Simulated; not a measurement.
Q: The mean radii <r> (bohr) of the occupied orbitals of an atom or ion are listed with their occupations. All-electron calculation, scalar-relativistic Kohn-Sham, PBE, spin-polarised, spherical densities, point nucleus. Program: a radial shooting solver on a logarithmic mesh with Libxc functionals.

| orbital | occ. | <r> |
|---|---|---|
| 1s up | 1 | 0.01553 |
| 1s down | 1 | 0.01553 |
| 2s up | 1 | 0.06535 |
| 2s down | 1 | 0.06535 |
| 2p up | 3 | 0.05968 |
| 2p down | 3 | 0.05968 |
| 3s up | 1 | 0.1687 |
| 3s down | 1 | 0.1687 |
| 3p up | 3 | 0.1711 |
| 3p down | 3 | 0.1711 |
| 3d up | 5 | 0.1551 |
| 3d down | 5 | 0.1551 |
| 4s up | 1 | 0.3699 |
| 4s down | 1 | 0.3699 |
| 4p up | 3 | 0.3952 |
| 4p down | 3 | 0.3952 |
| 4d up | 5 | 0.4140 |
| 4d down | 5 | 0.4139 |
| 4f up | 7 | 0.4279 |
| 4f down | 7 | 0.4274 |
| 5s up | 1 | 0.8023 |
| 5s down | 1 | 0.8009 |
| 5p up | 3 | 0.9030 |
| 5p down | 3 | 0.9019 |
| 5d up | 5 | 1.086 |
| 5d down | 3 | 1.087 |

Name the element and its charge. Open shells, if any, are filled with parallel spins first.

A: Z = 84, polonium, charge +8: Po8+ in [Xe] 4f14 5d8. The 1s radius gives Z: for a bare nucleus <r> = (2 gamma + 1)/(2Z) with gamma = sqrt(1 - (Z/c)^2), 0.01536 bohr for Z = 84, and screening makes it slightly larger (0.01553 here). The occupations add up to 76, and the charge is Z minus that.

Time and hardware: the calculation behind this took 0.29 s of wall time on one thread of Arm Neoverse V2. The host was shared with other jobs, which can slow a run.
